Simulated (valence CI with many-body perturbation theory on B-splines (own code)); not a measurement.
**Energy levels of Np XII**

Computed by configuration interaction combined with many-body perturbation theory (CI+MBPT): four valence electrons over a frozen Dirac-Fock core [Xe] 4f14 5d10, radial functions for each j: 7 s, 7 p, 7 d, 7 f, 4 g, 2 h, with the one-electron correlation potential Σ1 (screened to all orders), the two-electron term Σ2, the three-electron term Σ3, Breit, model QED; selected single and double excitations, second order for the rest, scaled by the run's own slope (own B-spline code, finite nucleus).

No measured spectrum was set against this ion. As an estimate, levels hold to about 250 cm⁻¹ or 0.2 % of their energy and the worst to 1 %, as in measured heavy ions of charge 2 to 7; those with d or f electrons hold less well. Among the levels kept, up to 430 cm⁻¹ of a level comes from second order outside the variational space, and about a tenth of that is noise between levels of different J, which matters for small intervals.

Levels 136 to 180 of 236, with energies above the lowest level, (6s^2 6p1/2^2) J=0. "Leading %" is the weight of the configuration and term that name the level; weights of strongly mixed levels are sums over their largest components and can fall short, so below about 35 % the name and the second component can differ from the true leading terms, or belong to a minority configuration. In the jj column 3d3/2^4 stands for four electrons in 3d with j = 3/2.

| No. | Configuration | Term | J | E (cm⁻¹) | Leading % | Leading jj | Second component |
| --- | --- | --- | --- | --- | --- | --- | --- |
| 136 | 6s²6p6d | ³F° | 4 | 524970 | 78 | 6s^2 6p3/2 6d5/2 (78 %) | 7 % 5f6s²6d ³G° |
| 137 | 5f6s6p² | ⁵F° | 4 | 525260 | 16 | 5f5/2 6s 6p3/2^2 (43 %) | 16 % 5f6s²6d ³F° |
| 138 | 5f6s6p² | ⁵D° | 2 | 526990 | 17 | 5f5/2 6s 6p3/2^2 (59 %) | 13 % 5f6s6p² ³D° |
| 139 | 5f6s²6d | ³D° | 1 | 528340 | 39 | 5f5/2 6s 6p3/2^2 (51 %) | 19 % 5f6s6p² ⁵D° |
| 140 | 5f6s²6d | ³H° | 5 | 528510 | 39 | 5f5/2 6s 6p3/2^2 (38 %) | 16 % 5f6s6p² ⁵G° |
| 141 | 5f6s²6d | ³G° | 4 | 528830 | 48 | 5f7/2 6s^2 6d3/2 (64 %) | 14 % 5f6s²6d ¹G° |
| 142 | 5f6s²6d | ³P° | 1 | 531590 | 27 | 5f5/2 6s^2 6d3/2 (56 %) | 22 % 5f6s²6d ¹P° |
| 143 | 5f6s²6d | ³G° | 5 | 532340 | 32 | 5f7/2 6s^2 6d3/2 (36 %) | 20 % 5f6s²6d ³H° |
| 144 | 5f6s²6d | ³P° | 0 | 532550 | 35 | 5f5/2 6s 6p3/2^2 (41 %) | 22 % 5f6s6p² ⁵D° |
| 145 | 5f6s6p² | ⁵G° | 6 | 532770 | 37 | 5f7/2 6s 6p3/2^2 (63 %) | 30 % 5f6s²6d ³H° |
| 146 | 5f6s²6d | ³F° | 3 | 534720 | 25 | 5f7/2 6s^2 6d3/2 (45 %) | 17 % 5f6s²6d ³D° |
| 147 | 5f²6s6p | ⁵H° | 4 | 535490 | 26 | 5f5/2^2 6s 6p3/2 (71 %) | 18 % 5f²6s6p ⁵G° |
| 148 | 5f6s²6d | ¹G° | 4 | 536690 | 26 | 5f7/2 6s^2 6d5/2 (28 %) | 9 % 5f²6s6p ⁵H° |
| 149 | 5f²6s6p | ⁵H° | 5 | 536750 | 39 | 5f5/2^2 6s 6p3/2 (52 %) | 17 % 5f²6s6p ⁵I° |
| 150 | 5f6s²6d | ³D° | 2 | 537010 | 36 | 5f7/2 6s^2 6d3/2 (72 %) | 23 % 5f6s²6d ³P° |
| 151 | 5f²6s6p | ⁵G° | 3 | 537750 | 26 | 5f5/2^2 6s 6p3/2 (62 %) | 19 % 5f²6s6p ⁵H° |
| 152 | 5f²6s6p | ⁵H° | 6 | 538800 | 45 | 5f5/2 5f7/2 6s 6p3/2 (60 %) | 35 % 5f²6s6p ⁵I° |
| 153 | 5f6s²6d | ¹H° | 5 | 539000 | 28 | 5f7/2 6s^2 6d3/2 (29 %) | 15 % 5f6s6p² ³G° |
| 154 | 5f²6s6p | ⁵G° | 2 | 541440 | 58 | 5f5/2^2 6s 6p3/2 (81 %) | 12 % 5f²6s6p ⁵D° |
| 155 | 5f6s²6d | ¹F° | 3 | 541550 | 25 | 5f7/2 6s^2 6d5/2 (46 %) | 22 % 6s²6p6d ³D° |
| 156 | 5f6s²6d | ¹P° | 1 | 541780 | 14 | 5f7/2 6s^2 6d5/2 (25 %) | 12 % 5f6s²6d ³P° |
| 157 | 5f²6s6p | ⁵D° | 0 | 542880 | 79 | 5f5/2^2 6s 6p3/2 (79 %) | 11 % 5f²6s6p ³P° |
| 158 | 5f²6s6p | ⁵I° | 7 | 542960 | 61 | 5f5/2 5f7/2 6s 6p3/2 (71 %) | 35 % 5f²6s6p ⁵H° |
| 159 | 5f6s²6d | ¹D° | 2 | 543340 | 17 | 5f7/2 6s 6p3/2^2 (40 %) | 16 % 5f6s²6d ³P° |
| 160 | 5f²6s6p | ⁵D° | 1 | 543410 | 51 | 5f5/2^2 6s 6p3/2 (59 %) | 19 % 5f²6s6p ⁵F° |
| 161 | 5f²6s6p | ⁵G° | 2 | 544020 | 31 | 5f5/2^2 6s 6p3/2 (73 %) | 29 % 5f²6s6p ⁵D° |
| 162 | 5f²6s6p | ⁵F° | 3 | 545710 | 47 | 5f5/2 5f7/2 6s 6p3/2 (52 %) | 26 % 5f²6s6p ⁵D° |
| 163 | 5f²6s6p | ⁵G° | 6 | 546010 | 55 | 5f5/2 5f7/2 6s 6p3/2 (74 %) | 30 % 5f²6s6p ³H° |
| 164 | 5f²6s6p | ⁵F° | 4 | 546460 | 39 | 5f5/2 5f7/2 6s 6p3/2 (46 %) | 17 % 5f²6s6p ⁵D° |
| 165 | 6s²6p7s | ³P° | 0 | 547000 | 82 | 6s^2 6p1/2 7s (82 %) | 4 % 5f6s6p² ³P° |
| 166 | 5f²6s6p | ⁵G° | 3 | 547080 | 28 | 5f5/2 5f7/2 6s 6p3/2 (32 %) | 16 % 5f6s²6d ³F° |
| 167 | 5f²6s6p | ⁵G° | 5 | 547370 | 36 | 5f5/2 5f7/2 6s 6p3/2 (79 %) | 21 % 5f²6s6p ⁵F° |
| 168 | 6s²6p7s | ³P° | 1 | 548100 | 39 | 6s^2 6p1/2 7s (59 %) | 20 % 6s²6p7s ¹P° |
| 169 | 5f²6s6p | ⁵I° | 8 | 548270 | 97 | 5f7/2^2 6s 6p3/2 (76 %) |  |
| 170 | 5f6s²6d | ³G° | 4 | 548380 | 16 | 5f5/2 5f7/2 6s 6p3/2 (29 %) | 16 % 5f6s²6d ³F° |
| 171 | 5f6s²6d | ³D° | 2 | 548590 | 16 | 5f5/2 6s^2 6d5/2 (39 %) | 13 % 5f6s²6d ³P° |
| 172 | 5f6s²6d | ³G° | 5 | 549040 | 23 | 5f5/2 5f7/2 6s 6p3/2 (30 %) | 14 % 5f6s²6d ³H° |
| 173 | 5f²6s6p | ³D° | 1 | 549900 | 16 | 5f5/2 5f7/2 6s 6p3/2 (45 %) | 15 % 5f²6s6p ⁵D° |
| 174 | 5f²6s6p | ⁵G° | 4 | 550200 | 18 | 5f5/2 5f7/2 6s 6p3/2 (64 %) | 15 % 5f²6s6p ³H° |
| 175 | 6s²6p6d | ¹F° | 3 | 551690 | 22 | 5f7/2 6s 6p3/2^2 (39 %) | 10 % 5f6s6p² ³D° |
| 176 | 5f²6s6p | ⁵G° | 5 | 553420 | 23 | 5f5/2 5f7/2 6s 6p3/2 (51 %) | 13 % 5f²6s6p ³H° |
| 177 | 5f²6s6p | ³H° | 4 | 553560 | 16 | 5f5/2 5f7/2 6s 6p3/2 (54 %) | 9 % 5f²6s6p ³G° |
| 178 | 5f³6s | ⁵I° | 4 | 554200 | 84 | 5f5/2^3 6s (63 %) | 6 % 5f³6s ³H° |
| 179 | 5f²6s6p | ⁵G° | 6 | 554950 | 38 | 5f7/2^2 6s 6p3/2 (54 %) | 30 % 5f6s²6d ³H° |
| 180 | 5f²6s6p | ³G° | 3 | 555700 | 27 | 5f5/2 5f7/2 6s 6p3/2 (49 %) | 18 % 5f²6s6p ⁵G° |

Where two levels of one J and parity lie close, their mixing, g and order are uncertain.

Run time: the run behind this took 12 min on one thread of Intel Xeon at 2.3 GHz. The host was shared with other jobs.
